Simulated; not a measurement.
One start relaxed at several levels (unnamed code in def2-TZVP; PBE unrestricted, r2SCAN unrestricted, B3LYP (VWN5) unrestricted, PBE0 unrestricted): OSe, multiplicity 1.

```xyz
2

Se     0.7697    -0.0037    -0.0185
O     -0.7697     0.0037     0.0185
```
Charge 0, spin multiplicity 1.

Bonds are judged by distance (1.2 times the sum of covalent radii, 1.32 for bridging hydrogen, 1.5 where pieces are held stiffly; atoms across a flat four-ring of two O, N, S or halogen bridges, and doubly bridged s-block atoms, are not joined).

The multiplicity alone is fixed; the levels may sit in different spatial states. CCSD(T) was run as well and is left out as doubtful (T1 = 0.055).

```
level         first stationary point  lowering from it (kcal/mol)  final structure  point group  O–Se bonds (Å)  lowest mode (cm⁻¹)  rough cost (core-s, shared machine)
------------  ----------------------  ---------------------------  ---------------  -----------  --------------  ------------------  -----------------------------------
PBE                          minimum                          0.0       same bonds          C∞v           1.664                 894                                   40
r2SCAN                       minimum                          0.0       same bonds          C∞v           1.645                 938                                   90
B3LYP (VWN5)                 minimum                          0.0       same bonds          C∞v           1.648                 934                                   50
PBE0                         minimum                          0.0       same bonds          C∞v           1.633                 974                                   60
```

PBE: At this level the state lies 6.16 kcal/mol above the end found at multiplicity 3.
PBE: With <S²> = 1.00, this M_S = 0 solution mixes singlet and triplet and is not a pure singlet.
r2SCAN: At this level the state lies 7.75 kcal/mol above the end found at multiplicity 3.
r2SCAN, B3LYP (VWN5), PBE0: With <S²> = 1.01, this M_S = 0 solution mixes singlet and triplet and is not a pure singlet.
B3LYP (VWN5): At this level the state lies 6.38 kcal/mol above the end found at multiplicity 3.
PBE0: At this level the state lies 7.00 kcal/mol above the end found at multiplicity 3.
